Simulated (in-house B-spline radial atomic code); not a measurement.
Whole-atom quantities along the 102-electron series, configuration [Rn] 5f14 6d2. Breit and QED terms are first order and not part of the total energy; the density at the nucleus is averaged over the nuclear charge. Computed with an all-electron radial atomic-structure program (B-spline basis): Dirac-Hartree-Fock, average of the configuration, finite nuclei.

For ions that NIST doesn't list, the configuration is carried over from the isoelectronic series.

```tsv
ion	Z	E/Z² (Eh)	Σ<r²> (bohr²)	n(0)/Z³ (bohr⁻³)	Lamb diamagnetic shielding (ppm)	repulsion over attraction	Breit energy (eV)	vacuum polarisation (eV)	Dirac less non-relativistic energy (Eh)
Db3+	105	-3.6006	50.214	13.726	18015.5	0.12936	1628.9	-497.73	-4572.48
Sg4+	106	-3.6241	45.784	14.537	18368.8	0.12811	1689.63	-531.24	-4798.93
Bh5+	107	-3.6479	42.255	15.406	18730.3	0.12683	1752.4	-567.18	-5035.71
Hs6+	108	-3.672	39.31	16.37	19101	0.1255	1817.34	-605.92	-5283.59
Mt7+	109	?	?	?	?	?	?	?	?
Ds8+	110	-3.7208	34.571	18.259	19867.3	0.12279	1953.66	-690.72	-5811.6
Rg9+	111	-3.7458	32.61	19.421	20267.6	0.12138	2025.5	-738.57	-6094.94
Cn10+	112	-3.771	30.854	20.613	20678.3	0.11995	2099.79	-789.68	-6390.8
Fl12+	114	?	?	?	?	?	?	?	?
Mc13+	115	?	?	?	?	?	?	?	?
Lv14+	116	-3.8758	25.29	26.438	22449.9	0.11401	2424.68	-1037.03	-7719.05
Ts15+	117	-3.9031	24.169	28.215	22929.7	0.11248	2513.56	-1111.65	-8091.25
Og16+	118	-3.9308	23.131	30.135	23426.1	0.11092	2605.82	-1192.26	-8481.13
```

Problem. Fill in the row of Mt7+.

Solution. E/Z² (Eh): -3.6963; Σ<r²> (bohr²): 36.782; n(0)/Z³ (bohr⁻³): 17.259; Lamb diamagnetic shielding (ppm): 19479; repulsion over attraction: 0.12416; Breit energy (eV): 1884.33; vacuum polarisation (eV): -646.7; Dirac less non-relativistic energy (Eh): -5541.5.

Problem. Fill in the row of Fl12+.

Solution. E/Z² (Eh): -3.8226; Σ<r²> (bohr²): 27.824; n(0)/Z³ (bohr⁻³): 23.288; Lamb diamagnetic shielding (ppm): 21536.4; repulsion over attraction: 0.11703; Breit energy (eV): 2256.41; vacuum polarisation (eV): -903.97; Dirac less non-relativistic energy (Eh): -7024.42.

Problem. Fill in the row of Mc13+.

Solution. E/Z² (Eh): -3.849; Σ<r²> (bohr²): 26.503; n(0)/Z³ (bohr⁻³): 24.843; Lamb diamagnetic shielding (ppm): 21986.6; repulsion over attraction: 0.11553; Breit energy (eV): 2339.08; vacuum polarisation (eV): -968.27; Dirac less non-relativistic energy (Eh): -7364.17.

Problem. With what power of Z does the column «vacuum polarisation (eV)» change over this range?

Solution. A fit of the logarithm of its size against log Z from Z = 105 to 118 has slope 7.48.

Timing: 26 timed runs behind this took 0.09 to 2.2 s of wall time each (median 0.81 s), on one thread (processor not recorded).
